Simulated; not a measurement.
The numbers below are computed, except where a source is named.
All-electron atom: Es96+ in [He] 2s1 (the NIST ground configuration).

Code: a radial shooting solver on a logarithmic mesh with Libxc functionals. Model: scalar-relativistic Kohn-Sham, BLYP, spin-polarised, spherical densities, finite nucleus; open shells are filled with parallel spins first (spin-orbit coupling, left out, can overturn this in heavy ions); Fermi nuclear charge, rms radius 5.85 fm (estimated from 0.836 A^(1/3) + 0.57 fm).

Energy parts (eV):
part                      energy
total                 -352007.66
kinetic                498280.10
electron-nucleus      -853733.61
Hartree                  6018.89
exchange-correlation    -2573.04

Orbitals (lengths in bohr, moments of r in powers of bohr; <r^-3> diverges for s and p1/2; r(90%) holds 90 % of the orbital's charge):
orbital  occ.  eigenvalue (eV)       <r^4>      <r>  <r^-3>  r(90%)
1s up       1        -153660.2   1.285e-07  0.01215       -  0.0227
1s down     1        -153618.2   1.284e-07  0.01215       -  0.0227
2s up       1        -39388.10  0.00001465  0.04936       -  0.0771
2s down     0        -39242.23  0.00001475  0.04941       -  0.0772

The highest occupied level is 2s up at -39388 eV. Summed over all electrons, <r^2> = 0.003321 bohr^2, which gives a Langevin (diamagnetic) susceptibility term of -0.00263 x 10^-6 cm^3/mol. For comparison, the ionisation energy in NIST's Atomic Spectra Database is 39451 eV (theoretical). In exact Kohn-Sham theory the highest level is minus the ionisation energy, but local and semilocal functionals leave it too shallow, through self-interaction and a potential that decays too fast; potentials with the right tail come closer. The spin density at the nucleus is 909637 e/bohr^3 (1s 1589, 2s 908048). The electron density at the nucleus is 1.13e+07 e/bohr^3 (large components only). Spin moment in Bohr magnetons: 1.

Timing: the run behind this took 0.07 s (wall time) on one thread (processor not recorded).
